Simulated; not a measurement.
Question: The mean radii <r> (bohr) of the occupied orbitals of an atom or ion are listed with their occupations. All-electron calculation, Dirac Kohn-Sham, PBEsol, spin-unpolarised, spherical densities, point nucleus. Program: a radial shooting solver on a logarithmic mesh with Libxc functionals.

orbital  occ.      <r>
1s1/2       2  0.01237
2s1/2       2  0.05107
2p1/2       2  0.04099
2p3/2       4  0.05209
3s1/2       2   0.1335
3p1/2       2   0.1250
3p3/2       4   0.1448
3d3/2       4   0.1244
3d5/2       6   0.1301
4s1/2       2   0.2884
4p1/2       2   0.2858
4p3/2       4   0.3241
4d3/2       4   0.3183
4d5/2       6   0.3294
4f5/2       6   0.3132
4f7/2       8   0.3185
5s1/2       2   0.5890
5p1/2       2   0.6082
5p3/2       4   0.6885
5d3/2       4   0.7551
5d5/2       6   0.7823
6s1/2       2    1.273
6p1/2       2    1.398
6p3/2       4    1.613
5f5/2       6    1.073
5f7/2       2    1.099

Name the element and its charge. Open shells, if any, fill j = l - 1/2 first.

Answer: Z = 98, californium, charge +4: Cf4+ in [Rn] 5f8. The 1s radius gives Z: for a bare nucleus <r> = (2 gamma + 1)/(2Z) with gamma = sqrt(1 - (Z/c)^2), 0.01223 bohr for Z = 98, and screening makes it slightly larger (0.01237 here). The occupations add up to 94, and the charge is Z minus that.

Run time: the calculation behind this needed 0.29 s (wall time) on one thread (processor not recorded).
